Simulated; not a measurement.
Stepwise reaction of `[CH3][Al]([CH3])[NH2]` with water, as a gas-phase model of exchange steps in deposition or etching. ΔE in kJ/mol.

Gas-phase electronic energies from the program, PBE0-D4/def2-TZVP geometries. CCSD(T)/CBS is the MP2 limit (def2-TZVPP, def2-QZVPP) plus CCSD(T) − MP2 in def2-TZVPP, frozen cores. This one scheme is used for every species. Functionals use def2-TZVPP. B3LYP here is the variant with VWN-RPA as its local correlation; programs differ in this. One conformer a species, not always the lowest.

```json
{"step": "2", "reaction": "`[CH3][Al]([NH2])[OH]` + H₂O → `[NH2][Al]([OH])[OH]` + CH₄", "PBE-D4": "-126.6", "B3LYP-D4": "-139.4", "ωB97M-V": "-134.7", "CCSD(T)/CBS": "-134.7"}
```

Give the row of step 1, `[CH3][Al]([CH3])[NH2]` + H₂O → `[CH3][Al]([NH2])[OH]` + CH₄. (Estimate.)

Computed: 
```tsv
step	reaction	PBE-D4	B3LYP-D4	ωB97M-V	CCSD(T)/CBS
1	`[CH3][Al]([CH3])[NH2]` + H₂O → `[CH3][Al]([NH2])[OH]` + CH₄	-134.5	-146.7	-142.1	-141.5
```

By hand: ΔE of the 2 steps together at CCSD(T)/CBS.

(-141.5) + (-134.7) = -276.2 kJ/mol, or -138.1 kJ/mol a step.

In ΔE each step is higher than the one before. All are downhill at CCSD(T)/CBS. PBE-D4 differs from CCSD(T)/CBS by 7.0 to 8.1 kJ/mol a step. Isolated molecules leave out the surface, adducts and barriers. Largest T1 diagnostic: 0.011.

Wall-clock times of runs on species here (3 to 12 atoms): PBE-D4/def2-TZVPP single point (5 runs), 0.25 to 2.7 s each; PBE0-D4/def2-TZVP vibrational analysis (5 runs), 0.8 s to 2.2 min each. They ran on 2 to 4 threads of AMD EPYC 7R13 or Arm Neoverse V1 (where recorded). Some hosts were shared, so the times are rough. The program was a development build.
